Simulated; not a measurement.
C3H10BN can be A, `BCC(C)N`, or B, `CBC(C)N`.

Isolated molecules relaxed with PBE0-D4/def2-TZVP; ΔE leaves out vibrations. CCSD(T)/CBS is the MP2 limit (def2-TZVPP, def2-QZVPP) plus CCSD(T) − MP2 in def2-TZVPP, frozen cores. Functionals use def2-TZVPP. B3LYP here is the variant with VWN-RPA as its local correlation; programs differ in this. One conformer a species, not always the lowest.

Problem. Which isomer does CCSD(T)/CBS put lower? Give the gap. (Estimate.)

Solution. The calculation gave: B, by 8.6 kcal/mol.

Problem. Give E(B) − E(A) in kcal/mol with CCSD/def2-TZVPP, ωB97M-V, CCSD(T)/def2-TZVPP, B3LYP-D4, PBE0-D4, MP2/def2-TZVPP, B3LYP. (Best estimate.)

Solution. The calculation gave: CCSD/def2-TZVPP -8.4, ωB97M-V -9.2, CCSD(T)/def2-TZVPP -8.5, B3LYP-D4 -9.7, PBE0-D4 -9.8, MP2/def2-TZVPP -8.5, B3LYP -9.8. None reverses the order clearly.

Largest T1 diagnostic: 0.010.

Wall-clock times of runs on species here (15 atoms): PBE0-D4/def2-TZVPP single point (2 runs), 3.4 to 3.8 s each; CCSD(T)/def2-TZVPP single point (2 runs), 15 to 17 min each. They ran on 4 threads of Arm Neoverse V1. The hosts were shared with other jobs. The program was a development build.
